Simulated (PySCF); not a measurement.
Isomers of C7H8N2S. Computed with PBE0-D3(BJ)/def2-SVP geometry optimisation, gas phase in PySCF 2.14.0. One conformer each; no zero-point energy, no entropy. No frequencies were run at this level. Point groups hold within 0.08 Å.

Question: Rank from lowest to highest electronic energy at this level (kcal/mol).
A. `[C-:1]#[N+:2][c:3]1[cH:4][cH:5][c:6]([S:7][CH3:8])[n:9]1[CH3:10]` with C5–C6–S7–C8 0°
B. `[CH3:1][NH:2][c:3]1[cH:4][s:5][c:6]2[cH:7][cH:8][nH:9][c:10]12` with C1–N2–C3–C4 5°
C. `[CH:1]#[C:2][CH2:3][n:4]1[n:5][cH:6][cH:7][c:8]1[S:9][CH3:10]` with C2–C3–N4–N5 106°, C7–C8–S9–C10 23°

Answer: B (0.0), A (30.6), C (58.5).

As drawn, the lowest has an N–H bond, which the highest lacks; the highest has a C≡C bond and an N–N linkage, which the lowest lacks.

```tsv
SMILES	E (Eh)	E rel (kcal/mol)	dipole (D)	point group	A, B, C (MHz)
CNc1csc2cc[nH]c12	-778.27685	0.0	3.77	–	1920, 1019, 669.3
[C-]#[N+]c1ccc(SC)n1C	-778.22811	30.6	4.64	Cs	2940, 729.5, 588.9
C#CCn1nccc1SC	-778.18362	58.5	2.60	C1	1444, 1085, 680.2
```

Time and hardware: 3 timed runs behind this (PBE0-D3(BJ)/def2-SVP geometry optimisation; inputs of 18 atoms) took 64 s to 5.1 min of wall time each, on one thread of Arm Neoverse V2 or Intel Xeon 6975P-C (where recorded). Some hosts were shared, so the times are rough.
